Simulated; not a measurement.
`BN[SiH](O)F` + `B1C=C1` → `BC1=CB1` + `N[SiH](O)F`  (formal exchange of groups at a B–N bond)

Gas-phase electronic energies from the program, PBE0-D4/def2-TZVP geometries. CBS: MP2 limit from def2 TZ/QZ plus the TZ coupled-cluster correction, frozen cores. This one scheme is used for every species. Functionals use def2-TZVPP. One conformer a species, not always the lowest.

`BN[SiH](O)F`:

Cartesian coordinates in Å:
```
B -0.885 0.697 -1.500
N -0.617 0.514 -0.137
Si 0.535 -0.588 0.503
O 1.118 0.104 1.857
F -0.142 -1.975 0.909
H -0.258 0.063 -2.300
H -1.725 1.477 -1.843
H -1.149 1.060 0.528
H 1.551 -0.906 -0.513
H 1.571 -0.446 2.497
```

`B1C=C1`:

```xyz
6

B     0.729   -0.288   -0.460
C    -0.689    0.074   -0.358
C     0.056    0.176    0.758
H     1.677   -0.662   -1.059
H    -1.710    0.237   -0.675
H    -0.062    0.463    1.794
```

`BC1=CB1`:

```xyz
8

B    -1.081    0.723   -0.031
C     0.239    0.400   -0.555
C     1.351   -0.338   -0.529
B     0.408   -0.745    0.486
H    -2.042    0.196   -0.509
H    -1.180    1.542    0.834
H     2.274   -0.375   -1.084
H     0.032   -1.403    1.387
```

`N[SiH](O)F`:

Z-matrix (Å, degrees):
```
Si
O 1 1.629
F 1 1.596 2 112.6
N 1 1.699 2 110.7 3 116.3
H 1 1.474 2 104.5 3 -115.6
H 2 0.959 1 117.0 3 -71.5
H 4 1.007 1 120.5 2 -153.1
H 4 1.006 1 121.6 2 56.5
```

```
             level  ΔE (kJ/mol)
             BHLYP         93.0
SCS-MP2/def2-TZVPP         86.2
   CCSD/def2-TZVPP         87.6
CCSD(T)/def2-TZVPP         82.0
```

Task: What does CCSD(T)/CBS give? (An estimate is asked.)

Result: the program gave: +79.3 kJ/mol. The listed levels differ from it by 13.7, 6.9, 8.3, 2.7 kJ/mol.

Task: What do rigid-rotor, harmonic-oscillator terms from PBE0-D4/def2-TZVP frequencies (298.15 K, 1 bar) make of the CCSD(T)/CBS value? (An estimate is asked.)

Result: Computed: ΔZPE = -2.4 kJ/mol, ΔH = +77.1 kJ/mol, ΔS = 4 J/(mol·K), ΔG = +76.0 kJ/mol. Modes under 50 cm⁻¹ make the entropy rough.

Largest T1 diagnostic among the species: 0.013.

From BLYP to BHLYP (50 % exact exchange), in def2-TZVPP and without D4, ΔE moves by +17.1 kJ/mol. Leaving LDA and LC-ωPBE aside and taking each functional with its dispersion term where it has one, the values, not all of them listed here, spread over 31.7 kJ/mol, from PBE-D4 to BHLYP-D4. LDA lies −6.9 kJ/mol from PBE without D4. At CCSD(T), def2-SVP lies +22.5 kJ/mol from the extrapolated value and def2-TZVPP +2.8 kJ/mol.

CCSD(T)/CBS has its own doubt, a few kJ/mol and more with outer-core shells, so smaller differences from it don't rank the levels.

Wall times of runs on species here (6 to 10 atoms): CCSD(T)/def2-SVP single point (4 runs), 0.35 to 3.6 s each; PBE-D4/def2-TZVPP single point (4 runs), 0.9 to 3 s each; PBE0-D4/def2-TZVPP single point (4 runs), 0.85 to 2.3 s each; BHLYP-D4/def2-TZVPP single point (4 runs), 0.9 to 2.5 s each; PBE0-D4/def2-TZVP relaxation (4 runs), 4.5 to 38 s each; PBE0-D4/def2-TZVP vibrational analysis (4 runs), 16 s to 1.7 min each. They ran on 2 to 4 threads of various AMD EPYC and Arm Neoverse processors. The hosts were shared, and the program was a development build.
